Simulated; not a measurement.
Input (CAM-B3LYP/def2-TZVPD):

Input:
```yaml
crystal:
  periodic: [false, false, false]
  atoms:
    - {symbol: Zr, position_ang: [-0.00000000, -0.00000000, -0.35013078]}
    - {symbol: F, position_ang: [0.00000000, 0.00000000, 1.55613679]}
basis:
  gaussian:
    orbitals: def2-TZVPD
hamiltonian:
  xc: {name: CAM-B3LYP}
total_charge: 1
magnetization: {spin_polarized: true, initial_magnetization: 2}
```

Output:

```
Functional definition: CAM-B3LYP
integrals: 0.02 GiB planned
552 factors; their error is unknown
integrals: 0.05 GiB planned
159 factors; integrals over basis functions are off by at most 1.3e-4 eV
mean field: 0.26 GiB planned
mean field evaluation 1: about -3969.9519 eV, gradient 7.6e1 eV
mean field evaluation 2: about -3648.0008 eV, gradient 1.8e2 eV
mean field evaluation 4: about -3987.3455 eV, gradient 1.2e1 eV
mean field evaluation 8: about -3987.9626 eV, gradient 5.7e-1 eV
mean field evaluation 16: about -3988.3947 eV, gradient 9.1e-2 eV
mean field evaluation 32: about -3969.9519 eV, gradient 7.6e1 eV
mean field evaluation 64: about -3988.6089 eV, gradient 3.1e0 eV
mean field -3988.89854252 eV, -146.5893176650 hartree, gradient 2.6e-6 eV, S^2 2.001707; 5 other end points of the search recorded, 0 dependent functions left out
reference -3988.89863549 eV, -146.5893210816 hartree; 11, 9 occupied and 69, 71 virtual orbitals, 552 factors
Total energy: -3988.89863549 eV, -146.5893210816 hartree
```

This state (charge 1, triplet) is run at the relaxed geometry of the species with charge 0 and multiplicity 4.
